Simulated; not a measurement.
Program: an electronic-structure code. Geometries: PBE0-D4/def2-TZVP. ΔE: electronic, gas phase. CCSD(T)/CBS adds triple-zeta CCSD(T) − MP2 to the extrapolated MP2 energy (def2 sets, frozen cores). Functionals use def2-TZVPP. B3LYP here is the variant with VWN-RPA as its local correlation; programs differ in this. Each species was taken in one conformer, which may not be the lowest.

Consider the formal exchange of groups at a B–N bond: `BN=CC` + `C[SiH](C)CO` → `B[SiH](C)CO` + `C/C=N/C`.

`BN=CC`:

```xyz
10

B     1.472   -1.263    0.783
N     0.724   -0.435    0.020
C     0.024    0.327   -0.669
C    -1.294    0.883   -0.242
H     1.307   -2.446    0.686
H     2.279   -0.790    1.531
H     0.379    0.626   -1.663
H    -2.073    0.585   -0.951
H    -1.559    0.536    0.756
H    -1.260    1.977   -0.251
```

`C[SiH](C)CO`:

```xyz
15

C    -0.777   -1.495    0.428
Si   -0.282    0.076   -0.467
C    -1.210    1.556    0.210
C     1.582    0.342   -0.259
O     2.363   -0.787   -0.640
H    -1.851   -1.672    0.331
H    -0.546   -1.435    1.495
H    -0.270   -2.372    0.016
H    -0.585   -0.085   -1.919
H    -0.917    2.474   -0.305
H    -1.012    1.689    1.277
H    -2.288    1.433    0.082
H     1.907    1.166   -0.901
H     1.811    0.654    0.772
H     2.074   -1.542   -0.122
```

`B[SiH](C)CO`:

```xyz
14

B    -0.184    0.126    1.978
Si    0.650   -0.159    0.167
C     0.769    1.509   -0.697
C    -0.424   -1.328   -0.873
O    -1.775   -0.874   -0.913
H    -1.316   -0.181    2.236
H     0.425    0.652    2.863
H     2.018   -0.745    0.322
H     1.308    2.241   -0.093
H     1.294    1.398   -1.649
H    -0.230    1.897   -0.905
H    -0.076   -1.339   -1.910
H    -0.360   -2.366   -0.516
H    -2.099   -0.829   -0.009
```

`C/C=N/C`:

Z-matrix (Å, degrees):
```
C
C 1 1.488
H 1 1.095 2 110.4
H 1 1.095 2 110.4 3 117.8
H 1 1.089 2 110.4 3 -121.1
N 2 1.259 1 122.5 3 121.5
H 2 1.103 1 116.5 3 -58.4
C 6 1.438 2 118.1 1 180.0
H 8 1.100 6 113.7 2 0.2
H 8 1.094 6 109.3 2 -121.6
H 8 1.093 6 109.3 2 122.0
```

Is it downhill or uphill in electronic energy at CCSD(T)/CBS, and by how much? (An estimate is asked.)

The calculation gave: Uphill: ΔE = +201.3 kJ/mol.

What do these levels give: PBE-D4, r2SCAN-D4, ωB97M-V, PBE, r2SCAN, B3LYP, HF/def2-TZVPP, MP2/def2-TZVPP, SCS-MP2/def2-TZVPP, CCSD(T)/def2-TZVPP, SCS-MP2/def2-QZVPP, CCSD/CBS(def2)? (Estimate.)

The program gave: PBE-D4 210.2, r2SCAN-D4 214.8, ωB97M-V 209.6, PBE 210.1, r2SCAN 214.7, B3LYP 211.2, HF/def2-TZVPP 187.4, MP2/def2-TZVPP 207.6, SCS-MP2/def2-TZVPP 200.0, CCSD(T)/def2-TZVPP 198.9, SCS-MP2/def2-QZVPP 201.5, CCSD/CBS(def2) 199.0 kJ/mol.

Largest T1 diagnostic among the species: 0.015.

In def2-TZVPP, CCSD(T) changes the Hartree–Fock value by +11.5 kJ/mol (the triples alone add +2.3 kJ/mol) and MP2 changes it by +20.2 kJ/mol. From PBE to PBE0 (25 % exact exchange), in def2-TZVPP and without D4, ΔE moves by −4.4 kJ/mol.

Wall-clock times of runs on species here (10 to 15 atoms): PBE-D4/def2-TZVPP single point (4 runs), 2.1 to 3.5 s each; r2SCAN-D4/def2-TZVPP single point (4 runs), 3.6 to 6.5 s each; B97M-V/def2-TZVPP single point (3 runs), 6.5 to 12 s each; MP2/def2-QZVPP single point (4 runs), 16 to 45 s each; PBE0-D4/def2-TZVP relaxation (4 runs), 18 to 37 s each; PBE0-D4/def2-TZVP vibrational analysis (3 runs), 1.7 to 2.5 min each. They ran on 2 to 4 threads of various AMD EPYC and Arm Neoverse processors. The hosts were shared, so the times are rough. The program was a development build.
